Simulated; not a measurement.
The numbers below are computed, except where a source is named.
Question: Ds, configuration [Rn] 5f14 6d9 7s1 (a chosen configuration; the ground configuration is not known). Level of theory: scalar-relativistic Kohn-Sham, exchange-only PBE, spin-unpolarised, spherical densities, finite nucleus; Fermi nuclear charge, rms radius 6.05 fm (estimated from 0.836 A^(1/3) + 0.57 fm) (a radial shooting solver on a logarithmic mesh with Libxc functionals). Some entries of the table are withheld. Estimate them.

orbital  occ.  eigenvalue (eV)  <r^2> (bohr^2)
1s          2        -182919.3       0.0001500
2s          2        -36897.83        0.002185
2p          6        -28087.90        0.002232
3s          2        -9831.215         0.01419
3p          6        -7474.122         0.01680
3d         10        -5984.990         0.01431
4s          2              (1)         0.06346
4p          6        -2007.717         0.07954
4d         10        -1440.826         0.08580
4f         14        -906.3448         0.07803
5s          2        -698.5747          0.2468
5p          6        -446.1121             (2)
5d         10        -241.8243          0.4265
6s          2              (3)           1.059
5f         14         -54.6611          0.6612
6p          6         -51.7448           1.697
7s          1          -7.1847           8.349
6d          9          -4.8191           4.643

Answer: 
(1) 4s eigenvalue (eV): -2771.028
(2) 5p <r^2> (bohr^2): 0.3294
(3) 6s eigenvalue (eV): -117.1011

Timing: the run behind this took 0.19 s (wall time) on one thread of Arm Neoverse V2. The host was shared, so the time is rough.
